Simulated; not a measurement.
`[SiH3][O][ZnH]` + `[SH][GaH2]` → `[ZnH][S][GaH2]` + silanol at 500 K and 1 bar (ligand exchange at a Zn–O bond).

Computed with an electronic-structure code on PBE0-D4/def2-TZVP structures; ΔE is electronic, products minus reactants. CCSD(T)/CBS is the MP2 limit (def2-TZVPP, def2-QZVPP) plus CCSD(T) − MP2 in def2-TZVPP, frozen cores. For Ga outer-core shells are correlated without core-valence functions, which leaves a few kJ/mol of doubt a bond. Scalar relativity is left out up to krypton.

```json
{"species": "`[SiH3][O][ZnH]`", "CCSD(T)/CBS energy (Eh)": "-2145.08513", "H − E (kJ/mol)": "128.8", "S (J/(mol·K))": "378.8"}
{"species": "`[SH][GaH2]`", "CCSD(T)/CBS energy (Eh)": "-2323.53734", "H − E (kJ/mol)": "87.2", "S (J/(mol·K))": "313.7"}
{"species": "`[ZnH][S][GaH2]`", "CCSD(T)/CBS energy (Eh)": "-4101.94463", "H − E (kJ/mol)": "94.7", "S (J/(mol·K))": "385.7"}
{"species": "`O[SiH3]`", "CCSD(T)/CBS energy (Eh)": "-366.69042", "H − E (kJ/mol)": "127.4", "S (J/(mol·K))": "292.9"}
```

H − E and S are ideal-gas, rigid-rotor, harmonic terms from PBE0-D4/def2-TZVP, for one conformer and one mirror image of each species. 1 Eh = 2625.50 kJ/mol, R = 8.31446 J/(mol·K).

Q: By hand: ΔE, ΔH, ΔS and ΔG.

A: ΔE = (-4101.94463) + (-366.69042) − (-2145.08513) − (-2323.53734) = -0.01258 Eh = -33.0 kJ/mol. Δ(H − E) = 94.7 + 127.4 − 128.8 − 87.2 = 6.1, so ΔH = -26.9 kJ/mol. ΔS = 385.7 + 292.9 − 378.8 − 313.7 = -13.9 J/(mol·K). ΔG = -26.9 − 500 × (-13.9)/1000 = -19.9 kJ/mol.

Q: By hand: the equilibrium constant, and the temperature at which ΔG would vanish if ΔH and ΔS stayed fixed.

A: log₁₀ K = −ΔG/(RT ln 10) = 2.1. ΔG = 0 at ΔH/ΔS = 1935 K, though so small a ΔS makes that figure unsure.

The number of gas molecules stays the same, so ΔS is small and ΔH decides. A doubt of 5 kJ/mol in ΔE shifts log₁₀ K by 0.5 here. Other conformers and mirror images would add mixing entropy, several J/(mol·K) or more a flexible species. Modes under 60 cm⁻¹, often nearly free rotors, make the harmonic entropy too high. These are equilibria of isolated gas molecules and say nothing of rates. Largest T1 diagnostic: 0.016 (customary marks: 0.02 for closed shells, 0.045 for open ones).

Wall times of runs on species here (5 to 7 atoms): PBE0-D4/def2-TZVPP single point (4 runs), 1 to 1.5 s each on 2 to 4 threads; MP2/def2-QZVPP single point (2 runs), 4.3 to 6.5 s each on 2 threads; CCSD(T)/def2-TZVPP single point (2 runs), 5.5 to 10 s each on 2 threads; PBE0-D4/def2-TZVP relaxation (4 runs), 6 to 20 s each on 2 to 4 threads; PBE0-D4/def2-TZVP vibrational analysis (4 runs), 22 to 38 s each on 2 to 4 threads. The processor was Intel Xeon 6975P-C (where recorded). Some hosts were shared, and the program was a development build.
